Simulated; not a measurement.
Reactions of `BN([SiH3])CC=C`.

Calculated with an electronic-structure code (gas phase, PBE0-D4/def2-TZVP geometries, no zero-point term in ΔE). CBS: MP2 limit from def2 TZ/QZ plus the TZ coupled-cluster correction, frozen cores. This one scheme is used for every species. Functionals use def2-TZVPP. B3LYP here is the variant with VWN-RPA as its local correlation; programs differ in this. Each species was taken in one conformer, which may not be the lowest.

| reaction | B3LYP-D4 (kJ/mol) | ωB97M-V (kJ/mol) | MP2/CBS(def2) (kJ/mol) | CCSD/CBS(def2) (kJ/mol) |
| --- | --- | --- | --- | --- |
| `BN([SiH3])CC=C` + `C1NCS1` → `[SiH3]N1CSC1` + `BNCC=C` | -15 | -11 | -9 | -11 |
| `BN([SiH3])CC=C` + `C=CCC` → `C=CC(=C)CC` + `BN(C)[SiH3]` | -22 | -17 | -23 | -17 |
| `BN([SiH3])CC=C` + `COCS` → `COCS[SiH3]` + `BNCC=C` | -23 | -23 | -22 | -21 |
| `BN([SiH3])CC=C` + `C[SiH3]` → `C=CCC[SiH3]` + `BN[SiH3]` | -14 | -16 | -17 | -18 |

(1) Give the CCSD(T)/CBS values in the same order. (Best estimate.)

Largest T1 diagnostic: 0.012, for `BN(C)[SiH3]`.

## Answers

(1) Computed: -9, -20, -22, -16 kJ/mol.

Wall times of runs on species here: PBE0-D4/def2-TZVP vibrational analysis (8 runs), 18 s to 3.8 min each. They ran on 2 to 4 threads of various AMD EPYC, Arm Neoverse and Intel Xeon processors (where recorded), plus one NVIDIA H100 GPU for one of the runs. Some shared hosts and GPUs; development build.
